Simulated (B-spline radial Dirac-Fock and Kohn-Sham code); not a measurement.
# Compton profile of Ac³⁶⁺

System: the Ac³⁶⁺ ion, configuration [Kr] 4d10 4f7.

The run's input, task.json:

```json
{"items": [{
  "Z": 89,
  "q": 36,
  "cfg": [[1, 0, 2], [2, 0, 2], [2, 1, 6], [3, 0, 2], [3, 1, 6], [3, 2, 10], [4, 0, 2], [4, 1, 6], [4, 2, 10], [4, 3, 7]],
  "A": 227,
  "rrms": 5.6697,
  "do": ["scatter"],
  "s": [0.0, 0.05, 0.1, 0.15, 0.2, 0.25, 0.3, 0.35, 0.4, 0.45, 0.5, 0.6, 0.7, 0.8, 0.9, 1.0, 1.1, 1.2, 1.4, 1.6, 1.8, 2.0, 2.5, 3.0, 3.5, 4.0, 5.0, 6.0],
  "pz": [0, 0.1, 0.14, 0.19, 0.27, 0.38, 0.53, 0.74, 1.0, 1.4, 2.0, 2.8, 3.9, 5.5, 7.6, 11.0, 15.0, 21.0, 29.0, 40.0, 56.0],
  "hv_scatter": [1000, 2000, 8047.8, 10000, 20000, 50000, 100000, 500000]
}]}
```

Launch: `python xray_run.py task.json out`

Method: the impulse approximation on relativistic Hartree-Fock (Dirac-Fock) wave functions, averaged over the configuration. Computed with an atomic code on a B-spline grid. pz is in atomic units of momentum; subshell profiles are per electron, for a selection of subshells; open shells are spread over both j values by their weights.

| pz | J total | J 4p3/2 | J 4d5/2 | J 4f5/2 | J 4f7/2 |
| --- | --- | --- | --- | --- | --- |
| 3.9 | 2.033 | 0.0597 | 0.0559 | 0.0439 | 0.0443 |
| 5.5 | 1.725 | 0.0364 | 0.0472 | 0.0422 | 0.0426 |
| 7.6 | 1.287 | 0.0138 | 0.0287 | 0.0358 | 0.0358 |
| 11 | 0.7801 | 0.00648 | 0.00749 | 0.0201 | 0.0198 |
| 15 | 0.4792 | 0.00514 | 0.00280 | 0.00762 | 0.00738 |
| 21 | 0.2572 | 0.00129 | 0.00243 | 0.00153 | 0.00144 |
| 29 | 0.1254 | 0.000440 | 0.00104 | 0.000194 | 0.000177 |
| 40 | 0.05524 | 0.000357 | 0.000219 | 1.62e-05 | 1.40e-05 |
| 56 | 0.02187 | 0.000128 | 2.53e-05 | < 1e-6 | < 1e-6 |

Q: What is the peak value J(0), and which subshell contributes most to it?

A: J(0) = 2.349. The 4d5/2 subshell gives the largest part, 15 %.

Mean momentum ⟨p⟩ by subshell (a.u.): 1s1/2 105, 2s1/2 37.2, 2p1/2 48.4, 2p3/2 39.8, 3s1/2 18.6, 3p1/2 22.2, 3p3/2 19.6, 3d3/2 23.5, 3d5/2 22.7, 4s1/2 10.4, 4p1/2 11.7, 4p3/2 10.7, 4d3/2 12.1, 4d5/2 11.8, 4f5/2 13.1, 4f7/2 12.9.
